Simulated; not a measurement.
Species: CN (charge 0, doublet). 
Geometry from a B3LYP-D3(BJ)/def2-TZVP optimisation:
SMILES: [C][N]
```xyz
2

C      0.0000     0.0000    -0.6258
N      0.0000     0.0000     0.5364
```
Charge 0, spin multiplicity 2.

Basis-set convergence of Hartree-Fock and CCSD correlation energies (hartree) with the program. Correlated levels leave the core frozen unless marked. Open shells are spin-unrestricted. No spin-orbit coupling. Non-relativistic.

The UHF reference is spin-contaminated (<S^2> 0.37 over the pure value in the largest basis). The T1 diagnostic of CCSD in the largest basis is 0.086, which is high, so the coupled-cluster rows are less sure than usual. The program attaches cautions to coupled-cluster runs of this state: large orbital response.

```tsv
basis	functions	E(HF)	E(corr, CCSD)
def2-SVPD	40	-92.13230	-0.27012
def2-TZVPPD	74	-92.23913	-0.31188
def2-QZVPPD	126	-92.24267	-0.32770
```

Extrapolating the two largest sets (X = 3 and 4) as X^-3: E(corr) = (64·(-0.32770) - 27·(-0.31188))/37 = -0.3392 Eh, an estimate of the basis-set limit. The largest set recovers 96.6 % of it, the smallest 79.6 %.
